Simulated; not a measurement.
The gradient vanishes at this geometry of diphosphane.

```xyz
6

P     -1.0732     0.0000     0.0000
P      1.0732     0.0001     0.0000
H     -1.7450     1.2061     0.0000
H     -1.7448    -1.2063     0.0000
H      1.7450    -1.2061     0.0000
H      1.7448     1.2064     0.0000
```
Charge 0, spin multiplicity 1.

Problem. A frequency calculation with B3LYP (VWN5)-D3(BJ)/def2-TZVP, restricted follows. What does it show?

Solution. Saddle of order 3, 1212i, 1018i, 827i cm⁻¹. Harmonic wavenumbers (cm⁻¹): 1212i, 1018i, 827i, 444, 516, 684 (the lowest ones). The lowest imaginary mode moves mainly H4, H3, H6, H5. Stepping along it and relaxing lowers the energy by 318.2 kJ/mol: the bonds are kept (that point against this one: P–P 2.28 against 2.15 Å; sorted bond angles differing by up to 29°; H–P–P–H torsions 0/94° against 0/180°), and the point group is then C2v (first-order saddle, 280i cm⁻¹). Further pushes lead 17.44 kJ/mol lower still, to a minimum (same bonds; C2). The finite-difference Hessian keeps the D3 coordination weights fixed. The drop is large because both phosphorus atoms go from planar to pyramidal, and the barrier to inversion at phosphorus is high.
